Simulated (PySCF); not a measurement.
Compound: C₂H₉AsSi.
SMILES with atom numbers: `[CH3:1][AsH:2][CH2:3][SiH3:4]` (hydrogens: H5, H6, H7 on C1; H8 on As2; H9, H10 on C3; H11, H12, H13 on Si4)

Level of theory: PBE0-D3(BJ)/def2-SVP geometry optimisation, gas phase (PySCF).

**Question.** Give the optimised bond lengths and angles.

**Answer.** 
```
                     bond  length (Å)   order
                   C1–As2       1.968  single
                   As2–C3       1.981  single
                   C3–Si4       1.882  single
      C1–H5, C1–H6, C1–H7       1.099  single
                   As2–H8       1.529  single
            C3–H9, C3–H10       1.102  single
Si4–H11, Si4–H12, Si4–H13       1.496  single
```

Bonds in one row agree within 0.01 Å and their mean is given. Orders are formal, as drawn. A selection of angles:
```
      angle  degrees
  As2–C1–H5    109.2
  As2–C1–H7    112.2
   H5–C1–H6    108.2
   H5–C1–H7    109.2
  C1–As2–C3     98.1
  C1–As2–H8     95.0
  C3–As2–H8     95.1
 As2–C3–Si4    113.9
  As2–C3–H9    106.9
 As2–C3–H10    110.3
  Si4–C3–H9    108.1
 Si4–C3–H10    109.9
  H9–C3–H10    107.4
 C3–Si4–H11    110.9
 C3–Si4–H12    110.3
H11–Si4–H12    108.3
H12–Si4–H13    108.7
```

Torsions: C1–As2–C3–Si4 75° (synclinal). The mirror-image conformer, all signs reversed, is as good.

As2 (arsenic bonded to 2 C and H) is pyramidal (angles 98.1°, 95.1° and 95.0°, sum 288.1°, 0.92 Å off the plane of its three neighbours). Si4 (SiH3 silicon) is tetrahedral (angles from 108.1° to 110.9°).

Point group: C1 (no symmetry element, even within 0.4 Å). Not checked by PBE0-D3(BJ)/def2-SVP frequencies. The numbers are those of one conformer.

The run took 29 s of wall time on one thread, Arm Neoverse V2 (aarch64), shared host with 96 logical CPUs at a one-minute load of 55, and the process peaked at 0.53 GiB of memory. These figures are those of the optimisation.
